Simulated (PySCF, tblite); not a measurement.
Isomers of C4H2Cl2O2S2, one GFN2-xTB conformer each. Single-point energies are computed at PBE0/pcSseg-1 (PySCF, gas phase, no added dispersion term), electronic only.

```csv
SMILES,GFN2-xTB relative energy (kcal/mol)
O=S(=O)(Cl)c1sccc1Cl,0.0
O=S(=O)(Cl)c1ccc(Cl)s1,3.5
```

Conformers: `[O:1]=[S:2](=[O:3])([Cl:4])[c:5]1[s:6][cH:7][cH:8][c:9]1[Cl:10]` with O1–S2–C5–S6 -140°; `[O:1]=[S:2](=[O:3])([Cl:4])[c:5]1[cH:6][cH:7][c:8]([Cl:9])[s:10]1` with O1–S2–C5–C6 156°.

Q: What does PBE0/pcSseg-1 give for the same structures?

A: 
| SMILES | PBE0/pcSseg-1 E (Eh) | PBE0/pcSseg-1 (kcal/mol) | GFN2-xTB (kcal/mol) | point group |
| --- | --- | --- | --- | --- |
| O=S(=O)(Cl)c1ccc(Cl)s1 | -2019.75196 | 0.0 | 3.5 | C1 |
| O=S(=O)(Cl)c1sccc1Cl | -2019.74935 | 1.6 | 0.0 | C1 |

GFN2-xTB puts O=S(=O)(Cl)c1sccc1Cl lowest instead. Neighbours under 2.5 kcal/mol apart (O=S(=O)(Cl)c1ccc(Cl)s1 and O=S(=O)(Cl)c1sccc1Cl) can change places with a better method, another conformer or zero-point energy.

Q: Which frontier levels, dipoles and rotational constants go with these structures?

A: 
```json
{"SMILES": "O=S(=O)(Cl)c1ccc(Cl)s1", "HOMO (eV, PBE0/pcSseg-1)": "-7.84", "LUMO (eV)": "-2.44", "dipole (D)": "4.21", "A, B, C (MHz)": "1855, 401.1, 390.5"}
{"SMILES": "O=S(=O)(Cl)c1sccc1Cl", "HOMO (eV, PBE0/pcSseg-1)": "-7.94", "LUMO (eV)": "-2.33", "dipole (D)": "5.32", "A, B, C (MHz)": "1034, 748.6, 535.9"}
```

Q: What happens when harmonic zero-point energies from GFN2-xTB frequencies are added?

A: 
| SMILES | ZPE (kcal/mol) | electronic (kcal/mol) | with ZPE (kcal/mol) |
| --- | --- | --- | --- |
| O=S(=O)(Cl)c1ccc(Cl)s1 | 35.3 | 0.0 | 0.0 |
| O=S(=O)(Cl)c1sccc1Cl | 35.4 | 1.6 | 1.7 |

The zero-point energies span 0.1 kcal/mol. The order is unchanged.

Q: As an exercise, what shares would exp(−E/RT) give at 298.15 K from these electronic energies alone (no entropy, no degeneracies)?

A: RT = 0.592 kcal/mol: O=S(=O)(Cl)c1ccc(Cl)s1 94.1 %, O=S(=O)(Cl)c1sccc1Cl 5.9 %.

Wall time of the runs with 12 atoms in the input, where recorded: PBE0/pcSseg-1 NMR shielding in PySCF (2 runs), 42 s to 1.7 min each. They ran on one thread of Arm Neoverse V1 (where recorded). The times give a sense of scale. Some hosts were shared with other jobs.
